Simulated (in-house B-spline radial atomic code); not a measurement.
# Binding energies in Po VIII (Po7+)

NIST's tabulated ground configuration is [Xe] 4f14 5d9; each binding energy is the energy of the ion with one electron taken from that subshell, relaxed, less that of the parent. All numbers are computed (Dirac-Hartree-Fock, average of configuration; Fermi nucleus of rms radius 5.5628 fm) with an all-electron radial atomic-structure program (B-spline basis), not measured. Energies include first-order Breit, QED and recoil terms.

| subshell | X-ray name | binding energy (eV) | -ε (eV) | relaxation (eV) |
| --- | --- | --- | --- | --- |
| 1s | K | 93199.4 | 93829.7 | 93.8 |
| 2s | L1 | 17038.2 | 17163.8 | 55.0 |
| 2p1/2 | L2 | 16342.2 | 16472.2 | 60.2 |
| 2p3/2 | L3 | 13914 | 14012.2 | 55.7 |
| 3s | M1 | 4264.7 | 4309.0 | 29.6 |
| 3p1/2 | M2 | 3953 | 3997.9 | 31.0 |
| 3p3/2 | M3 | 3402 | 3438.4 | 28.5 |
| 4s | N1 | 1097.8 | 1112.6 | 11.4 |
| 4p1/2 | N2 | 961.3 | 975.8 | 11.4 |
| 4p3/2 | N3 | 823.6 | 835.1 | 10.1 |
| 4f5/2 | N6 | 285.8 | 295.4 | 9.9 |
| 5s | O1 | 282.9 | 285.9 | 2.3 |
| 4f7/2 | N7 | 280 | 289.3 | 9.6 |
| 5p1/2 | O2 | 232.6 | 235.3 | 2.1 |
| 5p3/2 | O3 | 204.9 | 206.8 | 1.7 |
| 5d | O4,5 | 128.2 | 129.4 | 1.1 |

Relaxation = -ε minus the binding energy without Breit, QED and recoil terms.

Emission lines follow as differences of binding energies, with λ = 12398.42 eV·Å / E:

| line | holes | energy (eV) | wavelength (Å) |
| --- | --- | --- | --- |
| K-L3 | 1s → 2p3/2 | 79285.4 | 0.15638 |
| K-L2 | 1s → 2p1/2 | 76857.2 | 0.16132 |
| K-M3 | 1s → 3p3/2 | 89797.4 | 0.13807 |
| L1-M3 | 2s → 3p3/2 | 13636.2 | 0.90923 |
| L3-M1 | 2p3/2 → 3s | 9649.3 | 1.2849 |

**Question.** What screening constant σ does Moseley's law, E = (3/4)·13.6057 eV·(Z - σ)², need for K-L3?

**Answer.** σ = -4.15.

Moseley's non-relativistic formula needs a falling, then negative, screening constant for heavy elements, because relativity binds the 1s electron more strongly than the formula allows.

**Question.** What does it cost to remove both a 4f7/2 and a 5d electron?

**Answer.** 431.06 eV, which is 22.82 eV more than the two single binding energies together.

**Question.** What does it cost to remove both a 3p1/2 and a 4p3/2 electron?

**Answer.** 4822.4 eV, which is 45.76 eV more than the two single binding energies together.

**Question.** What does it cost to remove both a 1s and a 5p1/2 electron?

**Answer.** 93462 eV, which is 30.1 eV more than the two single binding energies together.

Cost: 34 timed runs behind this took 1 to 1.4 s of wall time each (median 1.1 s), on one thread (processor not recorded).
